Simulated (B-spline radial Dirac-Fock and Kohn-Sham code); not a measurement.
These are calculated numbers from a radial finite-basis atomic code; the model is Dirac-Fock orbitals of the configuration average with a finite nucleus.

**Question.** This computed X-ray form factor belongs to an atom or ion in its tabulated ground configuration. Which?

```tsv
sin θ/λ (Å⁻¹)	f₀
0.09	30.962
0.11	30.943
0.17	30.864
0.24	30.730
0.29	30.607
0.36	30.398
0.52	29.769
1.12	25.988
2.88	13.640
```

**Answer.** Cm⁶⁵⁺, with 31 electrons in [Ar] 3d10 4s2 4p1. f₀ tends to the number of electrons as s goes to zero, which the first rows give only roughly, and the rate of fall reflects the nuclear charge, 96.

**Question.** This computed X-ray form factor belongs to an atom or ion in its tabulated ground configuration. Which?

```csv
sin θ/λ (Å⁻¹),f₀
0.12,35.724
0.18,35.385
0.22,35.089
0.62,29.830
1.15,21.411
1.41,18.254
2.61,9.618
3.93,5.558
7.28,2.814
```

**Answer.** Lu³⁵⁺, with 36 electrons in [Ar] 3d10 4s2 4p6. f₀ tends to the number of electrons as s goes to zero, which the first rows give only roughly, and the rate of fall reflects the nuclear charge, 71.

**Question.** This computed X-ray form factor belongs to an atom or ion in its tabulated ground configuration. Which?

| sin θ/λ (Å⁻¹) | f₀ |
| --- | --- |
| 0.1 | 27.761 |
| 0.16 | 27.393 |
| 0.24 | 26.660 |
| 1.37 | 9.387 |
| 1.7 | 7.210 |
| 2.12 | 5.810 |
| 3.27 | 3.793 |
| 4.06 | 2.732 |
| 6.26 | 1.389 |

**Answer.** Ru¹⁶⁺, with 28 electrons in [Ar] 3d10. f₀ tends to the number of electrons as s goes to zero, which the first rows give only roughly, and the rate of fall reflects the nuclear charge, 44.
